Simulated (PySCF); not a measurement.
ClGaH4S, neutral, multiplicity 1. Atoms are numbered in the order given.

```xyz
7

Ga     0.8769     0.0391    -0.1121
H      1.6012    -1.2736     0.3603
H      1.3924     1.5253    -0.0770
Cl    -0.6890    -0.3220    -1.6502
S     -0.9599     0.1820     1.8078
H     -1.3336     1.4495     1.4738
H     -1.7738    -0.3515     0.8464
```

The structure is a stationary point at PBE-D3(BJ)/def2-SVP.

Computed with PySCF with CAM-B3LYP/def2-TZVPD.

Isolated molecule, no solvent.

Computed frontier levels, gap, dipole moment and polarisability:
The highest occupied level is -9.38 eV and the lowest empty level comes out as -0.07 eV. The orbital gap is 9.30 eV, the dipole moment is 0.698 e·Å and the quadrupole, principal values (traceless, Buckingham form, about the centre of nuclear charge) comes out as -6.74, -0.24, 6.98 D·Å. The mean static polarisability is 70.5 bohr³ (10.44 Å³). The polarisability, principal values is 63.3, 71.4, 76.7 bohr³.
